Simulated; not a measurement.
`O[SiH](F)[SiH2][SiH3]` + H₂ → `O[SiH](F)[SiH3]` + SiH₄ at 500 K and 1 bar (hydrogenolysis of the Si–Si bond).

Program: an electronic-structure code. Geometries: PBE0-D4/def2-TZVP. ΔE: electronic, gas phase. CBS: MP2 limit from def2 TZ/QZ plus the TZ coupled-cluster correction, frozen cores. This one scheme is used for every species. Each species was taken in one conformer, which may not be the lowest.

```json
{"species": "`O[SiH](F)[SiH2][SiH3]`", "CCSD(T)/CBS energy (Eh)": "-1046.52114", "H − E (kJ/mol)": "240.0", "S (J/(mol·K))": "489.4"}
{"species": "H₂", "CCSD(T)/CBS energy (Eh)": "-1.17544", "H − E (kJ/mol)": "41.0", "S (J/(mol·K))": "145.5"}
{"species": "`O[SiH](F)[SiH3]`", "CCSD(T)/CBS energy (Eh)": "-756.23815", "H − E (kJ/mol)": "178.6", "S (J/(mol·K))": "403.0"}
{"species": "SiH₄", "CCSD(T)/CBS energy (Eh)": "-291.46306", "H − E (kJ/mol)": "102.4", "S (J/(mol·K))": "230.9"}
```

H − E and S are ideal-gas, rigid-rotor, harmonic terms from PBE0-D4/def2-TZVP, for one conformer and one mirror image of each species. The MP2-based limit puts H₂ 0.8 mEh under its directly extrapolated value; such offsets cancel only in part. 1 Eh = 2625.50 kJ/mol, R = 8.31446 J/(mol·K).

Task: By hand: ΔE, ΔH, ΔS and ΔG.

Result: ΔE = (-756.23815) + (-291.46306) − (-1046.52114) − (-1.17544) = -0.00463 Eh = -12.2 kJ/mol. Δ(H − E) = 178.6 + 102.4 − 240.0 − 41.0 = 0.0, so ΔH = -12.2 kJ/mol. ΔS = 403.0 + 230.9 − 489.4 − 145.5 = -1.0 J/(mol·K). ΔG = -12.2 − 500 × (-1.0)/1000 = -11.7 kJ/mol.

Task: By hand: the equilibrium constant, and the temperature at which ΔG would vanish if ΔH and ΔS stayed fixed.

Result: log₁₀ K = −ΔG/(RT ln 10) = 1.2. ΔG = 0 at ΔH/ΔS = 12200 K, far beyond where these terms or the molecules hold.

The number of gas molecules stays the same, so ΔS is small and ΔH decides. A doubt of 5 kJ/mol in ΔE shifts log₁₀ K by 0.5 here. Other conformers and mirror images would add mixing entropy, several J/(mol·K) or more a flexible species. Modes under 60 cm⁻¹, often nearly free rotors, make the harmonic entropy too high. These are equilibria of isolated gas molecules and say nothing of rates. Largest T1 diagnostic: 0.013 (customary marks: 0.02 for closed shells, 0.045 for open ones).

Wall-clock times of runs on species here (2 to 12 atoms): PBE0-D4/def2-TZVP relaxation (4 runs), 0.15 s to 7.6 min each; PBE0-D4/def2-TZVP vibrational analysis (4 runs), 0.15 s to 5 min each. They ran on 2 to 4 threads of Intel Xeon Platinum 8375C (where recorded). Some hosts were shared, and the program was a development build.
